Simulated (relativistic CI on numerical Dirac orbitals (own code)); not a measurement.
Radial Dirac CI calculation of Yb49+.

Command:

```sh
python run_levels.py task.json out
```

Input:

```
atom Yb  Z=70  charge=49  electrons=21
nucleus A=174  rms_radius_fm=5.3108
hamiltonian dirac-coulomb  breit=on  qed=on  c_scale=1
orbitals kli  potential=per-configuration
slater_scale 0.5
correlation none
mixing on
grid step=0.0125 r_max=2.6
scf mixing=0.4 start=bare max_iterations=20 tolerance=2e-08 node_fill=0.05
configurations
  [Ar] 3d3
  [Ne] 3s2 3p5 3d4
end
```

Output:

```
SCF 1: [Ar] 3d3
 iter      energy (Ha)   residual   last orbital (Ha)
    1    -11824.572604   7.80e+00   -274.22444
    2    -11890.939706   4.69e+00   -223.99494
    3    -11925.231431   3.06e-01   -156.88866
    4    -11925.491677   1.15e-01   -159.28548
    5    -11925.529942   9.56e-04   -158.45802
    6    -11925.529961   1.70e-04   -158.44977
    7    -11925.529966   5.73e-06   -158.44790
    8    -11925.529966   9.50e-07   -158.44796
    9    -11925.529966   1.20e-08   -158.44797
SCF 2: [Ne] 3s2 3p5 3d4
 iter      energy (Ha)   residual   last orbital (Ha)
    1    -11807.806100   7.83e+00   -274.22444
    2    -11875.503856   4.71e+00   -223.76179
    3    -11910.411307   3.15e-01   -156.43299
    4    -11910.692926   1.26e-01   -158.98711
    5    -11910.737400   6.03e-04   -158.03245
    6    -11910.737409   1.43e-04   -158.02730
    7    -11910.737412   6.28e-06   -158.02567
    8    -11910.737412   1.65e-07   -158.02574
    9    -11910.737412   1.95e-08   -158.02574
orbital energies (Ha): 2s -494.9943  2p1/2 -478.4329  2p3/2 -439.5084  3s -186.7764  3p1/2 -180.1312  3p3/2 -170.6468  3d3/2 -160.6549  3d5/2 -158.4480
configuration averages (Ha): Dirac-Coulomb, Breit, QED
  3p6 3d3                     -11925.529966   12.811000    9.518194
  3p5 3d4                     -11910.737412   12.690763    9.502259
levels: no., configuration, term, J, E (cm-1), weight
   1 3p6 3d3                2D   3/2              0.0  0.42
   2 3p6 3d3                4F   5/2         423178.8  0.79
   3 3p6 3d3                4P   3/2         447706.1  0.38
   4 3p6 3d3                2H   9/2         456207.4  0.49
   5 3p6 3d3                2G   7/2         461181.3  0.51
   6 3p6 3d3                4P   1/2         469355.7  0.56
   7 3p6 3d3                2D   5/2         565271.4  0.50
   8 3p6 3d3                4F   7/2         879078.8  0.71
   9 3p6 3d3                4F   9/2         895676.8  0.48
  10 3p6 3d3                4P   3/2         922223.3  0.40
  11 3p6 3d3                2H   11/2        928847.1  1.00
  12 3p6 3d3                2P   1/2         933476.5  0.56
  13 3p6 3d3                4P   5/2         936155.4  0.44
  14 3p6 3d3                2F   7/2         970809.5  0.76
lowest total energy -11907.035949 Ha
end: converged
```

Against the reference input this run has: Slater scale 0.5, iteration limit 20, start potential bare. The reference run ends at -11907.143119 Ha with Breit and QED terms.
